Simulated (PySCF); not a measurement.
PySCF input for Ge(F)(Br)2(NH2) (Br₂FGeH₂N), SMILES [NH2][Ge]([F])([Br])[Br], HF/def2-TZVP. Geometry optimised at PBE-D3(BJ)/def2-SVP. Other conformers were not sampled.

```python
import numpy as np
from pyscf import gto, scf, dft, lo
from pyscf.data import radii
from pyscf.prop.polarizability import rks as pol

mol = gto.M(
    atom='''
    N     2.18100076   -0.37430964    0.54171642
    Ge    0.36976978   -0.19019420    0.44182766
    F    -0.28140497   -0.62585533    2.00212396
    Br   -0.11842816    2.01658192    0.02064731
    Br   -0.73063564   -1.57385243   -1.05590908
    H     2.48850247   -1.35089557    0.45055233
    H     2.66173733    0.19444349   -0.16600554
    ''',
    basis='def2-TZVP',
    charge=0,
    spin=0,
    max_memory=1600,
    verbose=4,
)
mf = scf.RHF(mol).density_fit(auxbasis='def2-universal-jkfit')
mf.conv_tol = 1e-10
mf.max_cycle = 100
mf.kernel()
mf.analyze()

dm = mf.make_rdm1()
dma, dmb = (dm[0], dm[1]) if dm.ndim == 3 else (dm / 2, dm / 2)
S, Zs, sl = mol.intor('int1e_ovlp'), mol.atom_charges(), mol.aoslice_by_atom()[:, 2:]
def atom_sum(d, blocks=sl):
    return np.array([d[p0:p1].sum() for p0, p1 in blocks])
pop = {'Mulliken': (atom_sum(np.diag(dma @ S)), atom_sum(np.diag(dmb @ S)))}
for name, c in (('lowdin', lo.orth_ao(mol, 'lowdin', pre_orth_ao=None)), ('meta_lowdin', lo.orth_ao(mol, 'meta_lowdin'))):
    c = S @ c
    pop[name] = (atom_sum(np.diag(c.T @ dma @ c)), atom_sum(np.diag(c.T @ dmb @ c)))
orbo = mf.mo_coeff[:, mf.mo_occ > 0]
c = S @ lo.vec_lowdin(lo.iao.iao(mol, orbo), S)
ref = lo.iao.reference_mol(mol).aoslice_by_atom()[:, 2:]
pop['IAO'] = (atom_sum(np.diag(c.T @ dma @ c), ref), atom_sum(np.diag(c.T @ dmb @ c), ref))
for name, (a, b) in pop.items():
    print(name, 'charges', (Zs - a - b).round(4), 'spin', (a - b).round(4))
PS, RS = (dma + dmb) @ S, (dma - dmb) @ S
mayer = np.array([[(PS[a:b, c:d] * PS[c:d, a:b].T + RS[a:b, c:d] * RS[c:d, a:b].T).sum() for c, d in sl] for a, b in sl])
c = S @ lo.orth_ao(mol, 'lowdin', pre_orth_ao=None)
wa, wb = c.T @ dma @ c, c.T @ dmb @ c
wiberg = np.array([[2 * (wa[a:b, e:f]**2 + wb[a:b, e:f]**2).sum() for e, f in sl] for a, b in sl])
for i in range(mol.natm):
    for j in range(i):
        if max(mayer[i, j], wiberg[i, j]) > 0.1:
            print(f'bond order {mol.atom_symbol(j)}{j + 1}-{mol.atom_symbol(i)}{i + 1}: Mayer {mayer[i, j]:.3f}, Wiberg (Lowdin) {wiberg[i, j]:.3f}')
# multipoles about the centre of nuclear charge
Zn = np.array([gto.charge(mol.atom_pure_symbol(i)) for i in range(mol.natm)])
O = Zn @ mol.atom_coords() / Zn.sum()
R = mol.atom_coords() - O
with mol.with_common_orig(O):
    r, rr = mol.intor('int1e_r'), mol.intor('int1e_rr').reshape(3, 3, mol.nao, mol.nao)
dip = (Zs @ R - np.einsum('xij,ij->x', r, dma + dmb)) * 2.541746473
q2 = np.einsum('a,ax,ay->xy', Zs, R, R) - np.einsum('xyij,ij->xy', rr, dma + dmb)
quad = (1.5 * q2 - 0.5 * np.trace(q2) * np.eye(3)) * 1.3450342
print('dipole / D', dip.round(4), 'traceless quadrupole (Buckingham) / D A', quad.round(4))
# charges fitted to the electrostatic potential on shells of 1.4 to 2.0 van der Waals radii
rv = radii.VDW[Zn]
leb = dft.LebedevGrid.MakeAngularGrid(50)[:, :3]
pts = np.vstack([p for s in (1.4, 1.6, 1.8, 2.0) for i in range(mol.natm) for p in [mol.atom_coord(i) + s * rv[i] * leb]
                 for p in [p[(np.linalg.norm(p[:, None] - mol.atom_coords(), axis=2) >= s * rv - 1e-6).all(1)]]])
A = 1 / np.linalg.norm(pts[:, None] - mol.atom_coords(), axis=2)
V = A @ Zs - np.hstack([np.einsum('gij,ij->g', mol.intor('int1e_grids', grids=p), dma + dmb) for p in np.array_split(pts, 40)])
n = mol.natm
esp = np.linalg.solve(np.block([[A.T @ A, np.ones((n, 1))], [np.ones((1, n)), np.zeros((1, 1))]]), np.r_[A.T @ V, mol.charge])[:n]
print('ESP charges', esp.round(4))
p = pol.Polarizability(mf)
p.max_cycle_cphf = 60
try:
    alpha = p.polarizability()
except RuntimeError as err:
    print('polarisability failed:', err)
```

Output:

```
PySCF version 2.14.0

[INPUT] verbose = 4
[INPUT] num. atoms = 7
[INPUT] num. electrons = 120
[INPUT] charge = 0
[INPUT] spin (= nelec alpha-beta = 2S) = 0
[INPUT] symmetry False subgroup None
[INPUT] Mole.unit = angstrom
[INPUT] Symbol           X                Y                Z      unit          X                Y                Z       unit  Magmom
[INPUT]  1 N      2.181000760000  -0.374309640000   0.541716420000 AA    4.121494113868  -0.707342705385   1.023695670980 Bohr   0.0
[INPUT]  2 Ge     0.369769780000  -0.190194200000   0.441827660000 AA    0.698763613341  -0.359414948481   0.834933271657 Bohr   0.0
[INPUT]  3 F     -0.281404970000  -0.625855330000   2.002123960000 AA   -0.531778323391  -1.182695167299   3.783465951830 Bohr   0.0
[INPUT]  4 Br    -0.118428160000   2.016581920000   0.020647310000 AA   -0.223796787836   3.810787536550   0.039017761109 Bohr   0.0
[INPUT]  5 Br    -0.730635640000  -1.573852430000  -1.055909080000 AA   -1.380701256446  -2.974150053181  -1.995378973641 Bohr   0.0
[INPUT]  6 H      2.488502470000  -1.350895570000   0.450552330000 AA    4.702588128604  -2.552822650188   0.851420508485 Bohr   0.0
[INPUT]  7 H      2.661737330000   0.194443490000  -0.166005540000 AA    5.029954569231   0.367444942805  -0.313705005761 Bohr   0.0

nuclear repulsion = 1069.58408529775
number of shells = 78
number of NR pGTOs = 414
number of NR cGTOs = 218
basis = def2-TZVP
ecp = {}


[settings echo left out]
init E= -7372.94255743554
  HOMO = -0.314971467019333  LUMO = -0.0233550202411053  gap/eV = 7.93529
cycle= 1 E= -7375.36319622377  delta_E= -2.42  |g|= 0.755  |ddm|= 2.34
  HOMO = -0.44344028356625  LUMO = 0.00799316650248727  gap/eV = 12.28413
cycle= 2 E= -7375.434476176  delta_E= -0.0713  |g|= 0.564  |ddm|= 0.754
  HOMO = -0.431410069629346  LUMO = 0.0579930238897539  gap/eV = 13.31734
cycle= 3 E= -7375.47722959796  delta_E= -0.0428  |g|= 0.0504  |ddm|= 0.287
  HOMO = -0.43055640120739  LUMO = 0.0687911217166604  gap/eV = 13.58794
cycle= 4 E= -7375.47811552447  delta_E= -0.000886  |g|= 0.0176  |ddm|= 0.0653
  HOMO = -0.431471433315107  LUMO = 0.0682717361874458  gap/eV = 13.59870
cycle= 5 E= -7375.47823623542  delta_E= -0.000121  |g|= 0.00468  |ddm|= 0.0219
  HOMO = -0.431381386296007  LUMO = 0.0689213586260163  gap/eV = 13.61393
cycle= 6 E= -7375.47824989175  delta_E= -1.37e-05  |g|= 0.00174  |ddm|= 0.00776
  HOMO = -0.431470975386816  LUMO = 0.0688214262436293  gap/eV = 13.61365
cycle= 7 E= -7375.4782515975  delta_E= -1.71e-06  |g|= 0.000687  |ddm|= 0.00257
  HOMO = -0.431523575889591  LUMO = 0.0688364559675144  gap/eV = 13.61549
cycle= 8 E= -7375.47825188512  delta_E= -2.88e-07  |g|= 0.000232  |ddm|= 0.00118
  HOMO = -0.431523187942469  LUMO = 0.0688447674491625  gap/eV = 13.61571
cycle= 9 E= -7375.47825192067  delta_E= -3.55e-08  |g|= 5.7e-05  |ddm|= 0.000495
  HOMO = -0.431525315762665  LUMO = 0.0688392377164307  gap/eV = 13.61561
cycle= 10 E= -7375.47825192271  delta_E= -2.04e-09  |g|= 2.31e-05  |ddm|= 0.000104
  HOMO = -0.431527332457966  LUMO = 0.0688385018669332  gap/eV = 13.61565
cycle= 11 E= -7375.47825192305  delta_E= -3.37e-10  |g|= 8.91e-06  |ddm|= 4.32e-05
  HOMO = -0.431527221152473  LUMO = 0.0688385038149798  gap/eV = 13.61564
cycle= 12 E= -7375.47825192312  delta_E= -7.09e-11  |g|= 3.61e-06  |ddm|= 1.8e-05
  HOMO = -0.431527378847987  LUMO = 0.0688382852429615  gap/eV = 13.61564
Extra cycle  E= -7375.47825192312  delta_E= -3.64e-12  |g|= 2.19e-06  |ddm|= 4.69e-06
converged SCF energy = -7375.47825192312
**** SCF Summaries ****
Total Energy =                       -7375.478251923121206
Nuclear Repulsion Energy =            1069.584085297752381
One-electron Energy =               -12410.295663527434954
Two-electron Energy =                 3965.233326306560684
Two-electron Coulomb Energy =         4239.652286958659715
DFT Exchange-Correlation Energy =     -274.418960652099031
HOMO-LUMO gap [eV] =                    13.615643236732440
**** MO energy ****
MO #1   energy= -490.040960041757  occ= 2
MO #2   energy= -490.038019225861  occ= 2
MO #3   energy= -405.34490255495   occ= 2
MO #4   energy= -65.1834930401296  occ= 2
MO #5   energy= -65.1805184125755  occ= 2
MO #6   energy= -58.5384547628126  occ= 2
MO #7   energy= -58.5374467244048  occ= 2
MO #8   energy= -58.5374160717557  occ= 2
MO #9   energy= -58.5354737257504  occ= 2
MO #10  energy= -58.5344659914891  occ= 2
MO #11  energy= -58.534457937106   occ= 2
MO #12  energy= -52.2456852471397  occ= 2
MO #13  energy= -46.33478456001    occ= 2
MO #14  energy= -46.3342904239489  occ= 2
MO #15  energy= -46.3333395361496  occ= 2
MO #16  energy= -26.2817491354735  occ= 2
MO #17  energy= -15.5933865406346  occ= 2
MO #18  energy= -9.85668345340914  occ= 2
MO #19  energy= -9.85366122714184  occ= 2
MO #20  energy= -7.46764944089923  occ= 2
MO #21  energy= -7.46455060233816  occ= 2
MO #22  energy= -7.46260534169311  occ= 2
MO #23  energy= -7.46247247244413  occ= 2
MO #24  energy= -7.45956284634765  occ= 2
[...]
pop of  0 N 4f-3          0.00014
pop of  0 N 4f-2          0.00014
pop of  0 N 4f-1          0.00042
pop of  0 N 4f+0          0.00017
pop of  0 N 4f+1          0.00022
pop of  0 N 4f+2          0.00003
pop of  0 N 4f+3          0.00043
pop of  1 Ge 1s           1.99998
pop of  1 Ge 2s           1.99979
pop of  1 Ge 3s           1.99912
pop of  1 Ge 4s           0.91070
pop of  1 Ge 5s           0.00569
pop of  1 Ge 6s           0.00134
pop of  1 Ge 2px          1.99997
pop of  1 Ge 2py          1.99997
pop of  1 Ge 2pz          1.99997
pop of  1 Ge 3px          1.99985
pop of  1 Ge 3py          1.99982
pop of  1 Ge 3pz          1.99983
pop of  1 Ge 4px          0.57911
pop of  1 Ge 4py          0.56364
pop of  1 Ge 4pz          0.48802
pop of  1 Ge 5px          0.01056
pop of  1 Ge 5py          0.01231
pop of  1 Ge 5pz          0.01203
pop of  1 Ge 6px          0.00046
pop of  1 Ge 6py          0.00105
pop of  1 Ge 6pz          0.00057
pop of  1 Ge 3dxy         1.99985
pop of  1 Ge 3dyz         1.99982
pop of  1 Ge 3dz^2        1.99968
pop of  1 Ge 3dxz         1.99978
pop of  1 Ge 3dx2-y2      1.99968
pop of  1 Ge 4dxy         0.00500
pop of  1 Ge 4dyz         0.00728
pop of  1 Ge 4dz^2        0.00721
pop of  1 Ge 4dxz         0.00952
pop of  1 Ge 4dx2-y2      0.00840
pop of  1 Ge 5dxy         0.00264
pop of  1 Ge 5dyz         0.00396
pop of  1 Ge 5dz^2        0.00287
pop of  1 Ge 5dxz         0.00499
pop of  1 Ge 5dx2-y2      0.00288
pop of  1 Ge 6dxy         0.00087
pop of  1 Ge 6dyz         0.00079
pop of  1 Ge 6dz^2        0.00079
pop of  1 Ge 6dxz         0.00091
pop of  1 Ge 6dx2-y2      0.00068
pop of  1 Ge 4f-3         0.00132
pop of  1 Ge 4f-2         0.00095
pop of  1 Ge 4f-1         0.00177
pop of  1 Ge 4f+0         0.00229
pop of  1 Ge 4f+1         0.00113
pop of  1 Ge 4f+2         0.00229
pop of  1 Ge 4f+3         0.00128
pop of  2 F 1s            1.99999
pop of  2 F 2s            1.87635
pop of  2 F 3s            0.00196
pop of  2 F 4s            0.00053
pop of  2 F 5s            0.00004
pop of  2 F 2px           1.93246
pop of  2 F 2py           1.94133
pop of  2 F 2pz           1.79388
pop of  2 F 3px           0.00214
pop of  2 F 3py           0.00231
pop of  2 F 3pz           0.00103
pop of  2 F 4px           0.00115
pop of  2 F 4py           0.00103
pop of  2 F 4pz           0.00191
pop of  2 F 3dxy          0.00034
pop of  2 F 3dyz          0.00152
pop of  2 F 3dz^2         0.00243
pop of  2 F 3dxz          0.00192
pop of  2 F 3dx2-y2       0.00028
pop of  2 F 4dxy          0.00005
pop of  2 F 4dyz          0.00022
pop of  2 F 4dz^2         0.00037
pop of  2 F 4dxz          0.00029
pop of  2 F 4dx2-y2       0.00004
pop of  2 F 4f-3          0.00000
pop of  2 F 4f-2          0.00002
pop of  2 F 4f-1          0.00004
pop of  2 F 4f+0          0.00005
pop of  2 F 4f+1          0.00006
pop of  2 F 4f+2          0.00002
pop of  2 F 4f+3          0.00000
pop of  3 Br 1s           1.99997
pop of  3 Br 2s           1.99949
pop of  3 Br 3s           1.99871
pop of  3 Br 4s           1.90520
pop of  3 Br 5s           0.00164
pop of  3 Br 6s           0.00194
pop of  3 Br 2px          1.99999
pop of  3 Br 2py          1.99999
pop of  3 Br 2pz          1.99999
pop of  3 Br 3px          1.99992
pop of  3 Br 3py          1.99986
pop of  3 Br 3pz          1.99992
pop of  3 Br 4px          1.92856
pop of  3 Br 4py          1.47453
pop of  3 Br 4pz          1.92674
pop of  3 Br 5px          0.00142
pop of  3 Br 5py          0.00224
pop of  3 Br 5pz          0.00117
pop of  3 Br 6px          0.00049
pop of  3 Br 6py          0.00105
pop of  3 Br 6pz          0.00052
pop of  3 Br 3dxy         1.99997
pop of  3 Br 3dyz         1.99997
pop of  3 Br 3dz^2        1.99997
pop of  3 Br 3dxz         1.99997
pop of  3 Br 3dx2-y2      1.99997
pop of  3 Br 4dxy         0.00395
pop of  3 Br 4dyz         0.00374
pop of  3 Br 4dz^2        0.00314
pop of  3 Br 4dxz         0.00040
pop of  3 Br 4dx2-y2      0.00886
pop of  3 Br 5dxy         0.00045
pop of  3 Br 5dyz         0.00046
pop of  3 Br 5dz^2        0.00017
pop of  3 Br 5dxz         0.00012
pop of  3 Br 5dx2-y2      0.00033
pop of  3 Br 6dxy         0.00002
pop of  3 Br 6dyz         0.00003
pop of  3 Br 6dz^2        0.00002
pop of  3 Br 6dxz         0.00001
pop of  3 Br 6dx2-y2      0.00004
pop of  3 Br 4f-3         0.00053
pop of  3 Br 4f-2         0.00009
pop of  3 Br 4f-1         0.00036
pop of  3 Br 4f+0         0.00019
pop of  3 Br 4f+1         0.00003
pop of  3 Br 4f+2         0.00028
pop of  3 Br 4f+3         0.00045
pop of  4 Br 1s           1.99997
pop of  4 Br 2s           1.99949
pop of  4 Br 3s           1.99874
pop of  4 Br 4s           1.90951
pop of  4 Br 5s           0.00195
pop of  4 Br 6s           0.00195
pop of  4 Br 2px          1.99999
pop of  4 Br 2py          1.99999
pop of  4 Br 2pz          1.99999
pop of  4 Br 3px          1.99991
pop of  4 Br 3py          1.99990
pop of  4 Br 3pz          1.99989
pop of  4 Br 4px          1.83931
pop of  4 Br 4py          1.76421
pop of  4 Br 4pz          1.73882
pop of  4 Br 5px          0.00137
pop of  4 Br 5py          0.00187
pop of  4 Br 5pz          0.00137
pop of  4 Br 6px          0.00073
pop of  4 Br 6py          0.00073
pop of  4 Br 6pz          0.00087
pop of  4 Br 3dxy         1.99997
pop of  4 Br 3dyz         1.99997
pop of  4 Br 3dz^2        1.99997
pop of  4 Br 3dxz         1.99997
pop of  4 Br 3dx2-y2      1.99997
pop of  4 Br 4dxy         0.00421
pop of  4 Br 4dyz         0.00675
pop of  4 Br 4dz^2        0.00194
pop of  4 Br 4dxz         0.00487
pop of  4 Br 4dx2-y2      0.00185
pop of  4 Br 5dxy         0.00029
pop of  4 Br 5dyz         0.00028
pop of  4 Br 5dz^2        0.00030
pop of  4 Br 5dxz         0.00033
pop of  4 Br 5dx2-y2      0.00035
pop of  4 Br 6dxy         0.00002
pop of  4 Br 6dyz         0.00003
pop of  4 Br 6dz^2        0.00002
pop of  4 Br 6dxz         0.00003
pop of  4 Br 6dx2-y2      0.00002
pop of  4 Br 4f-3         0.00013
pop of  4 Br 4f-2         0.00056
pop of  4 Br 4f-1         0.00033
pop of  4 Br 4f+0         0.00020
pop of  4 Br 4f+1         0.00023
pop of  4 Br 4f+2         0.00026
pop of  4 Br 4f+3         0.00019
pop of  5 H 1s            0.74697
pop of  5 H 2s            0.00620
pop of  5 H 3s            0.00314
pop of  5 H 2px           0.00063
pop of  5 H 2py           0.00112
pop of  5 H 2pz           0.00115
pop of  6 H 1s            0.74478
pop of  6 H 2s            0.00603
pop of  6 H 3s            0.00314
pop of  6 H 2px           0.00089
pop of  6 H 2py           0.00068
pop of  6 H 2pz           0.00144
 [note: PySCF takes these on meta-Lowdin orbitals]
 ** Mulliken atomic charges  **
charge of    0N =     -0.71730
charge of    1Ge =      1.34761
charge of    2F =     -0.56376
charge of    3Br =     -0.26683
charge of    4Br =     -0.28358
charge of    5H =      0.24080
charge of    6H =      0.24305
Dipole moment(X, Y, Z, Debye):  2.23713, -0.34457, -1.98968
Mulliken charges [-0.6918  1.2641 -0.4604 -0.3178 -0.3294  0.266   0.2693] spin [0. 0. 0. 0. 0. 0. 0.]
lowdin charges [-0.3577  0.0261 -0.1981  0.1126  0.0861  0.1654  0.1657] spin [0. 0. 0. 0. 0. 0. 0.]
meta_lowdin charges [-0.7173  1.3476 -0.5638 -0.2668 -0.2836  0.2408  0.2431] spin [0. 0. 0. 0. 0. 0. 0.]
IAO charges [-0.835   1.3922 -0.58   -0.2536 -0.2723  0.2732  0.2755] spin [0. 0. 0. 0. 0. 0. 0.]
bond order N1-Ge2: Mayer 1.056, Wiberg (Lowdin) 1.393
bond order Ge2-F3: Mayer 0.861, Wiberg (Lowdin) 1.369
bond order Ge2-Br4: Mayer 1.004, Wiberg (Lowdin) 1.617
bond order Ge2-Br5: Mayer 0.985, Wiberg (Lowdin) 1.589
bond order N1-H6: Mayer 0.905, Wiberg (Lowdin) 0.960
bond order N1-H7: Mayer 0.903, Wiberg (Lowdin) 0.958
dipole / D [ 2.2371 -0.3446 -1.9897] traceless quadrupole (Buckingham) / D A [[ 6.3491 -4.0382 -2.5461]
 [-4.0382  2.331   0.4666]
 [-2.5461  0.4666 -8.6801]]
ESP charges [-0.7317  0.4512 -0.2273 -0.0662 -0.112   0.3663  0.3195]
Isotropic polarizability 68.7627193146
Polarizability anisotropy 19.2762488536
```

The calculation finished and met its thresholds.

Cost: roughly 70 core-seconds.
